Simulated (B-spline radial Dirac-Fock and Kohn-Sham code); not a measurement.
Photoelectron lines of Cf⁶⁺ at 1160 eV

System: the Cf⁶⁺ ion, configuration [Rn] 5f6.

Level of theory: independent-particle photoionisation in a Dirac-Hartree-Slater potential with a Latter tail, all multipoles, thresholds from Dirac-Fock ΔSCF; a radial B-spline solver. The asymmetry parameter β is from the dipole term alone. Kinetic energies are from the vacuum level. Open shells are spread statistically over j, without multiplet splitting.

The last column is dσ/dΩ = σ/(4π) · [1 + β P₂(cos θ)] at θ = 0° from the polarisation vector of linearly polarised light.

```
subshell  electrons  binding (eV)  kinetic (eV)  σ (kb)      β  dσ/dΩ (kb/sr)
   4d3/2          4        1094.7         65.25     198  -0.30           11.1
   4d5/2          6        1034.9         125.1     335  -0.04           25.5
   4f5/2          6         636.8         523.2     747   0.61           95.9
   4f7/2          8         621.0         539.0     967   0.66            128
      5s          2         518.9         641.1    15.9   1.28           2.87
   5p1/2          2         439.0         721.0    11.8   0.76           1.66
   5p3/2          4         354.8         805.2    55.5   0.94           8.56
   5d3/2          4         234.3         925.7    57.6   0.69           7.75
   5d5/2          6         221.4         938.6    88.6   1.07           14.6
   5f5/2       2.57         92.61        1067.4    34.2   0.96           5.33
   5f7/2       3.43         90.63        1069.4    43.8   0.99           6.94
      6s          2         144.2        1015.8    4.24   1.39          0.807
   6p1/2          2         115.6        1044.4    2.98   1.03          0.482
   6p3/2          4         97.89        1062.1    11.8   1.09           1.96
```

Branching ratios of the spin-orbit partners (statistical value in brackets): 4d 1.69 (1.50), 4f 1.29 (1.33), 5p 4.70 (2.00), 5d 1.54 (1.50), 5f 1.28 (1.33), 6p 3.97 (2.00).

Run: 7.1 s of CPU time on 1 thread of Neoverse-V1 (shared host), peak memory 0.44 GiB.

Values without a named source are computed, but for edge energies of neutral atoms, which are taken from tables.
